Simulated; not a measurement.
The numbers below are computed, except where a source is named.
Bh5+, 102 electrons, occupied as [Hg] 5f14 6p5 6d2 6f1 (not the ground configuration).

Level of theory: scalar-relativistic Kohn-Sham, OLYP, spin-unpolarised, spherical densities, finite nucleus; Fermi nuclear charge, rms radius 5.97 fm (estimated from 0.836 A^(1/3) + 0.57 fm) (a radial shooting solver on a logarithmic mesh with Libxc functionals).

Energy parts (hartree):
| part | energy |
|---|---|
| total | -41484.3288 |
| kinetic | 52905.0695 |
| electron-nucleus | -108524.9847 |
| Hartree | 14771.2887 |
| exchange-correlation | -635.7023 |

Orbitals (lengths in bohr, moments of r in powers of bohr):
orbital  occ.  eigenvalue (hartree)      <r>   <1/r>      <r^2>
1s          2             -6244.027  0.01069   166.8  0.0001650
2s          2             -1245.480  0.04483   39.42   0.002413
2p          6             -966.0497  0.04411   29.46   0.002397
3s          2             -331.1096   0.1165   14.21    0.01559
3p          6             -255.9822   0.1247   11.50    0.01807
3d         10             -205.7971   0.1146   10.44    0.01532
4s          2             -93.60821   0.2489   6.232    0.06992
4p          6             -69.23320   0.2757   5.193    0.08625
4d         10             -50.10770   0.2845   4.665    0.09296
4f         14             -31.66137   0.2717   4.317    0.08529
5s          2             -24.74149   0.4962   2.930     0.2753
5p          6             -16.74032   0.5692   2.436     0.3635
5d         10              -9.94167   0.6479   2.067     0.4758
5f         14              -3.69193   0.8158   1.594     0.7790
6s          2              -5.91654    1.039   1.298      1.201
6p          5              -3.85587    1.275   1.022      1.813
6d          2              -2.16519    1.686  0.7543      3.192
6f          1              -1.02584    2.878  0.4312      9.337

The highest occupied level is 6f at -27.914 eV. The density falls to 0.001 e/bohr^3 at r = 3.93 bohr. Summed over all electrons, <r^2> = 48.68 bohr^2, which gives a Langevin (diamagnetic) susceptibility term of -38.6 x 10^-6 cm^3/mol. The electron density at the nucleus is 2.569e+07 e/bohr^3 (large components only).

Time and hardware: the calculation behind this took 0.21 s (wall time) on one thread (processor not recorded).
